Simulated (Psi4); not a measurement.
CH3BO, charge -1, doublet, at a GFN2-xTB geometry (a state made from the parent by changing its charge; the spin is typed, not shown lowest) (a gas-phase anion, which may not be bound at this level). Base run: HF/STO-3G in Psi4.

Psi4 was given this input:
```
memory 2 GB

molecule {
-1 2
B    -1.23168269   -0.14355173   -0.44830487
H    -1.75682116   -0.54712582    0.58014082
H    -1.61456931    0.98335581   -0.71417730
H    -1.47745118   -0.89102625   -1.38148987
O     1.10898769    0.14207530    0.67742759
C     0.35589228    0.00599207   -0.27706167
}

set {
  basis sto-3g
  reference uhf
}

energy('scf')
print_variables()
```

Variants of this job, named by their change:

```tsv
change	basis functions	E (Eh)
base	18	-137.19796
basis = 3-21G	33	-138.32800
basis = def2-SV(P)	48	-139.00563
basis = 6-31G*	51	-139.11386
basis = def2-SVP	57	-139.01041
basis = 6-31+G*	63	-139.13068
basis = 6-311G**	72	-139.15498
basis = 6-311++G**	87	-139.16350
basis = aug-cc-pVDZ	96	-139.14429
basis = def2-TZVP	111	-139.17984
basis = aug-cc-pVTZ	207	-139.17792
basis = cc-pVQZ	255	-139.18493
basis = def2-QZVPP	261	-139.18754
```

Totals compare only among sets that treat the same electrons; sets with core potentials leave the core out.

Open shells are given as the SCF converged; they aren't shown to be the lowest states, and a large step between rows can be another state.

A gas-phase anion may not be bound at this level; its values then depend on the basis.
